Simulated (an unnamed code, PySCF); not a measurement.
Stretching the O6–H7 bond in CH4OSn (SMILES [CH3][Sn][OH]) (multiplicity 1 held, fragments rigid). Energies count from the point at 0.963 Å.
Geometry at that point (charge 0, multiplicity 1):
```xyz
7

Sn     0.0224    -0.0636     0.3886
C      0.4195     1.6072    -0.9817
H     -0.2020     2.4693    -0.7259
H      0.2008     1.2878    -2.0005
H      1.4642     1.9210    -0.9117
O     -0.5375    -1.2505    -1.1305
H     -0.7986    -2.1366    -0.8572
```

Restricted levels (R-, RO-) in cc, def2 and unpolarised 6-31G sets keep to the state of the molecule at rest. U- levels take the lowest unrestricted solution at each point, which mixes spins at long bonds. Levels need not reach the same state.

Frozen-core correlation. Filled d and f shells under p-block atoms count as core. Rows in LANL2DZ carry no dispersion term and start afresh at each structure. LANL2DZ brings its own core potentials from Na on.

Programs: unnamed code (Gaussian orbitals); PySCF for LANL2DZ rows.  In def2 rows elements past Kr take small-core potentials, without spin–orbit coupling.

Q: One of these levels gives 320.5 kJ/mol for the energy at R = 3.083 Å. Name it.
(A) U-r2SCAN/def2-TZVPP
(B) R-r2SCAN/def2-TZVPP
(C) U-HF/LANL2DZ
(D) R-CCSD/def2-TZVPP

A: C, U-HF/LANL2DZ. The others give 614.5 (R-r2SCAN/def2-TZVPP), 460.8 (U-r2SCAN/def2-TZVPP), 566.7 (R-CCSD/def2-TZVPP). With the bond this far stretched, CCSD on a closed-shell reference ends too high, which is a failure of the method and not the bond's true energy.

Doubts at one or more of the structures used: a spin-contaminated determinant (U-HF/LANL2DZ, U-r2SCAN/def2-TZVPP); a restricted determinant that unrestricted orbitals would lower (R-r2SCAN/def2-TZVPP, R-CCSD/def2-TZVPP); other coupled-cluster roots lie near (R-CCSD/def2-TZVPP); T1 above 0.05 (R-CCSD/def2-TZVPP).

The unnamed code is a first-principles code.
